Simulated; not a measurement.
Reactions of C2H7BO2, SMILES `BOCCO`.

Isolated molecules relaxed with PBE0-D4/def2-TZVP; ΔE leaves out vibrations. CCSD(T)/CBS adds triple-zeta CCSD(T) − MP2 to the extrapolated MP2 energy (def2 sets, frozen cores). This one scheme is used for every species. DFT in def2-TZVPP. B3LYP here is the variant with VWN-RPA as its local correlation; programs differ in this. One conformer a species, not always the lowest.

```
                                 reaction  B2PLYP (kJ/mol)  B3LYP-D4 (kJ/mol)  CCSD(T)/CBS(def2) (kJ/mol)
           `BOCCO` + H₂O → `BOCO` + CH₃OH               26                 26                          37
  `BOCCO` + `CC(N)F` → `BNC(C)F` + `OCCO`                3                  3                           1
    `BOCCO` + `N=C=N` → `BN=C=N` + `OCCO`               23                 20                          26
    `BOCCO` + `CSC=N` → `BN=CSC` + `OCCO`               21                 14                          25
`BOCCO` + `OC(F)Cl` → `BOC(F)Cl` + `OCCO`               17                 18                          16
```

Largest T1 diagnostic: 0.017, for `N=C=N`.

Wall-clock times of runs on species here (3 to 12 atoms): PBE0-D4/def2-TZVPP single point (13 runs), 0.2 to 4 s each; PBE0-D4/def2-TZVP vibrational analysis (10 runs), 0.8 s to 2.7 min each. They ran on 2 to 4 threads of various AMD EPYC, Arm Neoverse and Intel Xeon processors (where recorded). Some hosts were shared, and the program was a development build.
